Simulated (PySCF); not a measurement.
Someone meant to run MP2/pcseg-1 in PySCF on H₃Si, doublet, at a GFN2-xTB geometry.

Here is a job for PySCF.
```python
from pyscf import gto, scf, mp

mol = gto.Mole()
mol.atom = '''
Si    0.00205701    0.00065505    0.05604716
H    -0.61215959    1.27597935   -0.25438740
H     1,39846537   -0.12090169   -0.31185415
H    -0.81510396   -1.16424843   -0.21841873
'''
mol.basis = 'pcseg-1'
mol.charge = 0
mol.spin = 1
mol.verbose = 4
mol.build()

mf = scf.UHF(mol)
mf.kernel()

pt = mp.MP2(mf)
pt.kernel()
print('E(MP2) = %.10f' % pt.e_tot)
```

What the program printed (banner, timings and long lists left out):

```
cycle= 23 E= -290.147717363123  delta_E= -0.118  |g|= 0.12  |ddm|= 0.672
cycle= 24 E= -289.931413123858  delta_E= 0.216  |g|= 0.224  |ddm|= 1.47
cycle= 25 E= -289.925623397627  delta_E= 0.00579  |g|= 0.234  |ddm|= 0.0425
cycle= 26 E= -289.927026070567  delta_E= -0.0014  |g|= 0.232  |ddm|= 0.0115
cycle= 27 E= -289.920139247422  delta_E= 0.00689  |g|= 0.243  |ddm|= 0.0558
cycle= 28 E= -289.926127842697  delta_E= -0.00599  |g|= 0.233  |ddm|= 0.0596
cycle= 29 E= -289.924011907992  delta_E= 0.00212  |g|= 0.236  |ddm|= 0.0362
cycle= 30 E= -289.937308869642  delta_E= -0.0133  |g|= 0.213  |ddm|= 0.0893
cycle= 31 E= -290.06729259304  delta_E= -0.13  |g|= 0.281  |ddm|= 1.56
cycle= 32 E= -290.027664614568  delta_E= 0.0396  |g|= 0.332  |ddm|= 0.16
cycle= 33 E= -289.958293160732  delta_E= 0.0694  |g|= 0.17  |ddm|= 1.53
cycle= 34 E= -290.146394653317  delta_E= -0.188  |g|= 0.124  |ddm|= 1.42
cycle= 35 E= -289.922416993739  delta_E= 0.224  |g|= 0.239  |ddm|= 1.49
cycle= 36 E= -289.920042672931  delta_E= 0.00237  |g|= 0.242  |ddm|= 0.0435
cycle= 37 E= -289.919781353931  delta_E= 0.000261  |g|= 0.243  |ddm|= 0.0151
cycle= 38 E= -289.919752879374  delta_E= 2.85e-05  |g|= 0.243  |ddm|= 0.0182
cycle= 39 E= -289.91576499531  delta_E= 0.00399  |g|= 0.248  |ddm|= 0.0518
cycle= 40 E= -289.938957011531  delta_E= -0.0232  |g|= 0.209  |ddm|= 0.167
cycle= 41 E= -290.064321184669  delta_E= -0.125  |g|= 0.285  |ddm|= 1.57
cycle= 42 E= -289.920887025486  delta_E= 0.143  |g|= 0.237  |ddm|= 1.63
cycle= 43 E= -290.037414619296  delta_E= -0.117  |g|= 0.32  |ddm|= 1.66
cycle= 44 E= -290.058191488924  delta_E= -0.0208  |g|= 0.29  |ddm|= 0.325
cycle= 45 E= -290.073571976459  delta_E= -0.0154  |g|= 0.272  |ddm|= 0.21
cycle= 46 E= -290.111973203073  delta_E= -0.0384  |g|= 0.208  |ddm|= 0.213
cycle= 47 E= -290.463324674098  delta_E= -0.351  |g|= 0.112  |ddm|= 0.961
cycle= 48 E= -289.942185413581  delta_E= 0.521  |g|= 0.204  |ddm|= 1.11
cycle= 49 E= -289.940575206337  delta_E= 0.00161  |g|= 0.207  |ddm|= 0.0279
cycle= 50 E= -289.938709438372  delta_E= 0.00187  |g|= 0.21  |ddm|= 0.034
SCF not converged.
SCF energy = -289.938709438372 after 50 cycles  <S^2> = 0.80010396  2S+1 = 2.0494916

******** <class 'pyscf.mp.ump2.UMP2'> ********
nocc = (np.int64(9), np.int64(8)), nmo = (33, 33)
Init E(MP2) = -0.0994945266939365
cycle = 1  E_corr(MP2) = -0.0956333142668578  dE = 0.00386121243  norm(t2) = 0.0227451
cycle = 2  E_corr(MP2) = -0.0962219866749708  dE = -0.000588672408  norm(t2) = 0.00385879
cycle = 3  E_corr(MP2) = -0.096152350627897  dE = 6.96360471e-05  norm(t2) = 0.000746338
cycle = 4  E_corr(MP2) = -0.0961524232938924  dE = -7.26659954e-08  norm(t2) = 3.84018e-05
cycle = 5  E_corr(MP2) = -0.0961527731409482  dE = -3.49847056e-07  norm(t2) = 6.24186e-06
cycle = 6  E_corr(MP2) = -0.0961527732744404  dE = -1.33492134e-10  norm(t2) = 4.5371e-07
E(UMP2) = -290.034862211646  E_corr = -0.0961527732744404
E(SCS-UMP2) = -290.040426766841  E_corr = -0.101717328469382
E_corr(same-spin) = -0.0157684609153232
E_corr(oppo-spin) = -0.0803843123591171
E(MP2) = -290.0348622116
```

Problem. Diagnose this run.

Solution. A coordinate of atom 3 has a decimal comma. The run doesn't converge: `SCF not converged.`. Mend: use a decimal point.
```diff
 mol.atom = '''
-Si    0.00205701    0.00065505    0.05604716
-H    -0.61215959    1.27597935   -0.25438740
-H     1,39846537   -0.12090169   -0.31185415
-H    -0.81510396   -1.16424843   -0.21841873
+    Si    0.002057    0.000655    0.056047
+    H    -0.612160    1.275979   -0.254387
+    H     1.398465   -0.120902   -0.311854
+    H    -0.815104   -1.164248   -0.218419
 '''
```
The mended run converges to -290.69372 Eh.
